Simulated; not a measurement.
The O5–H6 bond of H5InO (SMILES O.[InH3]) is stretched (multiplicity 1, the rest rigid).
Geometry at rest (charge 0, multiplicity 1):
```xyz
7

In    -0.361     0.173    -0.054
H     -0.821     0.512     1.579
H      0.369     1.417    -1.029
H     -0.946    -1.265    -0.843
O      1.836    -0.874     0.376
H      2.538    -0.386    -0.071
H      1.859    -1.772     0.026
```

Frozen-core correlation. Filled d and f shells under p-block atoms count as core.

Programs: an electronic-structure code. Values without a source in brackets are computed. In def2 rows elements past Kr take small-core potentials, without spin–orbit coupling.

FIC-MRCISD+Q on CASSCF(4,3)/def2-TZVPP, total energies (hartree):

```json
[
 {"R (Å)": "0.965", "CASSCF": "-267.013078", "MRCISD": "-267.341323", "weight c² of the reference": "0.90867"},
 {"R (Å)": "1.688", "CASSCF": "-266.890478", "MRCISD": "-267.206740", "weight c² of the reference": "0.90673"},
 {"R (Å)": "3.087", "CASSCF": "-266.841804", "MRCISD": "-267.144883", "weight c² of the reference": "0.90973"}
]
```

### Question
Add the Davidson correction (E_MRCISD − E_CASSCF)(1 − c²)/c² and give the energies above the first point at the three levels.

### Answer

Corrections (hartree): -0.032993, -0.032533, -0.030075. Above the first point (kcal/mol):
- R = 1.688 Å: CASSCF 76.9, MRCISD 84.5, with the correction 84.7
- R = 3.087 Å: CASSCF 107.5, MRCISD 123.3, with the correction 125.1

Doubts at one or more of the structures used: active orbitals that take no part (FIC-MRCISD+Q on CASSCF(4,3)/def2-TZVPP).
